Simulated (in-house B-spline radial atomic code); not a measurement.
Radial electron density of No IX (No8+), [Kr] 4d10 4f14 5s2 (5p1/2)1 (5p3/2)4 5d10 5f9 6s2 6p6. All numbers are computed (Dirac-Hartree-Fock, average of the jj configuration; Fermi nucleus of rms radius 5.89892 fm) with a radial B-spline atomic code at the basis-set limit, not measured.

Columns: r (bohr), 4πr²n(r) (electrons per bohr), bar.

```
0.000196    4.748 #
0.000243    6.515 #
0.000301    8.828 ##
0.000374    11.89 ###
0.000463     15.8 ###
0.000574    20.85 #####
0.000712    27.31 ######
0.000883    35.43 ########
 0.00109    45.26 ##########
 0.00136    57.83 #############
 0.00168    72.07 ################
 0.00209    88.95 ###################
 0.00259    107.2 #######################
  0.0032    125.7 ###########################
 0.00397    143.6 ###############################
 0.00493    158.3 ###################################
 0.00611    167.3 ####################################
 0.00757      169 #####################################
 0.00939    163.4 ####################################
  0.0116    153.8 ##################################
  0.0144    146.1 ################################
  0.0179    148.3 ################################
  0.0222    163.8 ####################################
  0.0275    186.6 #########################################
  0.0341    201.9 ############################################
  0.0423    196.3 ###########################################
  0.0524    175.5 ######################################
  0.0649    165.4 ####################################
  0.0805    182.2 ########################################
  0.0998    201.4 ############################################
   0.124    183.6 ########################################
   0.153    143.8 ###############################
    0.19    133.7 #############################
   0.236    151.4 #################################
   0.292    136.5 ##############################
   0.362    87.19 ###################
   0.449    56.79 ############
   0.557    53.21 ############
   0.691    46.62 ##########
   0.856    33.01 #######
    1.06    21.75 #####
    1.32    12.76 ###
    1.63    5.677 #
    2.02    1.567 
    2.51   0.2314 
    3.11  0.01665 
    3.85 0.0004879 
    4.78 4.288e-06
```

On this grid the curve has 4 maxima, near 0.00757, 0.0341, 0.0998, 0.236 bohr.

The 5p1/2 radial function P(r) = rR(r), positive near the nucleus, with its small component Q(r) (sign convention: Q ≈ (P' + κP/r)/2c):

| r (bohr) | P | Q |
| --- | --- | --- |
| 0.000196 | 0.01179 | 0.03075 |
| 0.000301 | 0.01794 | 0.04145 |
| 0.000463 | 0.02605 | 0.05517 |
| 0.000712 | 0.03719 | 0.07253 |
| 0.00109 | 0.05291 | 0.09379 |
| 0.00168 | 0.07642 | 0.1195 |
| 0.00259 | 0.112 | 0.1479 |
| 0.00397 | 0.165 | 0.1747 |
| 0.00611 | 0.2434 | 0.1922 |
| 0.00939 | 0.3472 | 0.1863 |
| 0.0144 | 0.452 | 0.141 |
| 0.0222 | 0.4765 | 0.04866 |
| 0.0341 | 0.2684 | -0.06017 |
| 0.0524 | -0.2451 | -0.1091 |
| 0.0805 | -0.6671 | -0.03794 |
| 0.124 | -0.1593 | 0.067 |
| 0.19 | 0.8777 | 0.04182 |
| 0.292 | 0.2935 | -0.04456 |
| 0.449 | -1.403 | -0.03107 |
| 0.691 | -1.265 | 0.005801 |
| 1.06 | -0.3107 | 0.003912 |
| 1.63 | -0.02622 | 0.0003192 |
| 2.51 | -0.001634 | 1.366e-05 |

Timing: the run behind this needed 1.4 s (wall time) on one thread (processor not recorded).
